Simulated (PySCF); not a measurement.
# Configurations of PaSi

Unrestricted PBE0; PySCF, spin-free X2C with a Gaussian nucleus, basis sets Pa ANO-RCC-VDZP, Si ANO-RCC-VDZP. The search starts from ions with several 5f fillings and holds each by maximum overlap.

The lowest solution of each spin and filling, followed along the bond (rough minima from three points):

```csv
2Ms+1,5f population,⟨S²⟩ at the start,R at minimum (Å),Te (eV)
6,1.88,8.76,2.78,0.00
4,1.49,4.05,2.54,0.01
4,1.51,4.11,2.53,0.09
2,1.60,1.94,2.54,0.16
```

Solutions at the starting distance of 2.650 Å, counted from the lowest; the search is not exhaustive:

```tsv
2Ms+1	5f population	E (eV)	⟨S²⟩	⟨Lz²⟩	μ (D)
6	1.88	0.00	8.76	9.6	-4.11
6	1.79	0.00	8.77	11.3	-4.20
4	1.49	0.02	4.05	10.3	-3.65
4	1.48	0.02	4.04	10.4	-3.67
6	2.02	0.04	8.76	10.0	-4.06
4	1.51	0.12	4.11	4.6	-3.48
2	1.60	0.18	1.94	9.7	-4.49
6	1.91	0.18	8.77	9.6	-4.96
2	1.61	0.18	1.94	9.8	-4.50
6	2.00	0.22	8.77	10.1	-5.27
4	1.49	0.23	4.41	8.3	-3.78
2	1.96	0.27	2.78	9.3	-4.57
2	1.58	0.27	1.13	9.0	-4.28
```

Partly filled real f orbitals mix terms, so no term symbols are given. A population far from a whole number shows f orbitals mixing with d and ligand orbitals, not a clean configuration. A positive dipole means Pa(−)Si(+).

Spin–orbit coupling is left out, which matters for elements this heavy, above all for dissociation energies. The state is the lowest single determinant that the PBE0 search found; with open d or f shells the true ground state can be another one.

The PySCF run behind this (2 atoms in its input) took 12 min of wall time on 2 threads of Arm Neoverse V2. The host was shared, so the time is rough.
